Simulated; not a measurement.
Consider the ligand exchange at a Ge–N bond: `[GeH3][N]1C=C1` + `O[SiH2]S` → `O[SiH2][S][GeH3]` + `C1=CN1`.

Gas-phase electronic energies from the program, PBE0-D4/def2-TZVP geometries. CCSD(T)/CBS adds triple-zeta CCSD(T) − MP2 to the extrapolated MP2 energy (def2 sets, frozen cores). DFT in def2-TZVPP. For Ge outer-core shells are correlated without core-valence functions, which leaves a few kJ/mol of doubt a bond. Scalar relativity is left out up to krypton. Each species was taken in one conformer, which may not be the lowest.

`[GeH3][N]1C=C1`:

Z-matrix (Å, degrees):
```
Ge
N 1 1.882
H 1 1.538 2 107.7
H 1 1.548 2 111.2 3 -120.8
H 1 1.538 2 107.7 3 118.4
C 2 1.504 1 116.4 3 92.8
C 2 1.504 1 116.4 3 149.0
H 6 1.074 2 138.2 1 -81.2
H 7 1.074 2 138.2 1 81.2
```

`O[SiH2]S`:

Z-matrix (Å, degrees):
```
Si
S 1 2.133
O 1 1.642 2 113.5
H 1 1.478 2 111.7 3 117.8
H 1 1.484 2 102.9 3 -122.0
H 2 1.344 1 94.6 3 -65.2
H 3 0.959 1 117.2 2 -51.2
```

`O[SiH2][S][GeH3]`:

```xyz
10

O     0.218    2.079   -1.227
Si   -0.812    0.834   -0.940
S    -1.004    0.355    1.128
Ge    0.500   -1.285    1.211
H     1.088    2.042   -0.826
H    -0.367   -0.399   -1.645
H    -2.127    1.293   -1.434
H     0.736   -1.564    2.700
H    -0.039   -2.531    0.495
H     1.805   -0.822    0.539
```

`C1=CN1`:

Cartesian coordinates in Å:
```
C 0.482 0.522 0.229
C -0.134 -0.030 -0.734
N -0.051 -0.851 0.522
H 1.104 1.255 0.707
H -0.466 -0.155 -1.747
H -0.936 -0.741 1.025
```

(1) Is it downhill or uphill in electronic energy at CCSD(T)/CBS, and by how much? (Best estimate.)

(2) What do these levels give: PBE-D4, r2SCAN-D4, PBE0-D4, ωB97M-V, B2PLYP, PBE, PBE0, SCS-MP2/def2-TZVPP, HF/def2-QZVPP, SCS-MP2/def2-QZVPP, HF/CBS(def2), CCSD/CBS(def2)? (Estimate.)

Largest T1 diagnostic among the species: 0.013.

## Answers

(1) The calculation gave: Downhill: ΔE = -14.9 kcal/mol.

(2) The program gave: PBE-D4 -15.0, r2SCAN-D4 -15.1, PBE0-D4 -16.3, ωB97M-V -15.4, B2PLYP -13.9, PBE -14.6, PBE0 -15.9, SCS-MP2/def2-TZVPP -14.0, HF/def2-QZVPP -15.4, SCS-MP2/def2-QZVPP -14.3, HF/CBS(def2) -15.4, CCSD/CBS(def2) -15.1 kcal/mol.

From PBE to PBE0 (25 % exact exchange), in def2-TZVPP and without D4, ΔE moves by −1.3 kcal/mol. In def2-TZVPP, CCSD(T) changes the Hartree–Fock value by +1.1 kcal/mol (the triples alone add +0.2 kcal/mol) and MP2 changes it by +1.1 kcal/mol.

Wall-clock times of runs on species here (6 to 10 atoms): PBE-D4/def2-TZVPP single point (4 runs), 0.9 to 3.9 s each on 2 to 4 threads; r2SCAN-D4/def2-TZVPP single point (4 runs), 1.6 to 7.5 s each on 2 to 4 threads; wB97M-V/def2-TZVPP single point (4 runs), 3.4 to 17 s each on 2 to 4 threads; MP2/def2-QZVPP single point (4 runs), 4.4 to 24 s each on 2 to 4 threads; PBE0-D4/def2-TZVP relaxation (4 runs), 6 to 34 s each on 2 to 4 threads; PBE0-D4/def2-TZVP vibrational analysis (3 runs), 23 s to 2.4 min each on 2 threads. They ran on various AMD EPYC and Arm Neoverse processors. The hosts were shared with other jobs. The program was a development build.
